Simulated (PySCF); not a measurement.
C$_{2}$H$_{2}$Cl$_{2}$, triplet, at a GFN2-xTB geometry (a higher spin typed on purpose: for a closed-shell molecule this is an excited state). Base run: PySCF with TPSS/6-31G*.

Geometry (Å):
```xyz
6

Cl     1.8458     0.1050     0.3654
C      0.6276    -0.3386    -0.7790
C     -0.6136     0.3301    -0.7936
Cl    -1.8520    -0.1012     0.3338
H      0.7913    -1.3116    -1.2115
H     -0.7696     1.2983    -1.2394
```
Charge 0, spin multiplicity 3.
Orbitals are unrestricted.
All else is at PySCF's defaults.
Base energy -997.71422 Eh.

Variants of this job, named by their change:

| change | ΔE vs base (eV) | <S^2> | SCF cycles | dipole (D) | outcome |
|---|---|---|---|---|---|
| base | 0.00 | 2.005 | 10 | 1.16 | converged |
| charge = -1; multiplicity = 2 | -0.36 | 0.760 | 11 | - | converged |
| charge = 0; multiplicity = 5 | 7.56 | 6.006 | 23 | 0.89 | converged |
| charge = 0; multiplicity = 7 | 15.40 | 12.008 | 11 | 0.12 | converged |
| charge = 2; multiplicity = 3 | 25.57 | 2.012 | 13 | - | converged |
| reference = restricted open-shell | 0.07 | 2.000 | 9 | 1.14 | converged |
| charge = 0; multiplicity = 7; reference = restricted open-shell | - | - | 13 | - | not converged |
| charge = 1; multiplicity = 2 | 8.38 | 0.767 | 11 | - | converged |
| charge = 1; multiplicity = 2; reference = restricted open-shell | 8.42 | 0.750 | 10 | - | converged |
| charge = 0; multiplicity = 1 | 0.72 | 0.000 | 11 | 0.74 | converged |
| charge = 1; multiplicity = 4 | 10.70 | 3.755 | 11 | - | converged |

Open shells are given as the SCF converged; they aren't shown to be the lowest states, and a large step between rows can be another state.

All states are at the same geometry, so the differences are vertical. Another spin state of an ion may lie lower. Anions depend strongly on diffuse functions, and one that lies above the neutral species isn't bound at this level. A row whose <S^2> is well above S(S+1) is a mixture of spin states.
